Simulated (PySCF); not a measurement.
Ionisation energy of Np⁷⁵⁺ by level of theory

Np⁷⁵⁺ [Ar] → Np⁷⁶⁺ [Ne] 3s2 3p5 [3p1/2^2 3p3/2^3, M_J = 3/2], as a difference of total energies. Computed with PySCF 2.14 in an uncontracted even-tempered set (17 s from 29 bohr⁻², ratio 2.4; 15 p from 38 bohr⁻², ratio 2.4; 4 d from 130 bohr⁻², ratio 2.6; 4 f from 200 bohr⁻², ratio 2.6), with the two-component X2C-1e Hamiltonian. Correlated levels: 1s2 frozen; the 50 highest virtual spinors dropped. "Screened" scales the spin-orbit matrix elements by Boettger's factors to mimic the two-electron term; Breit and QED terms are absent.

| method | ionisation energy (eV) |
| --- | --- |
| GHF (spin-free) | 10267.8 |
| GMP2 (spin-free) | 10269.0 |
| GHF (screened spin-orbit) | 9977.6 |
| GMP2 (screened spin-orbit) | 9978.9 |

Breit and QED terms and the two-electron picture change are absent.

The spin-free rows lack the spin-orbit shift.

For comparison: 9970 ± 100 eV (theoretical estimate listed by NIST; NIST Atomic Spectra Database, ionization energies).
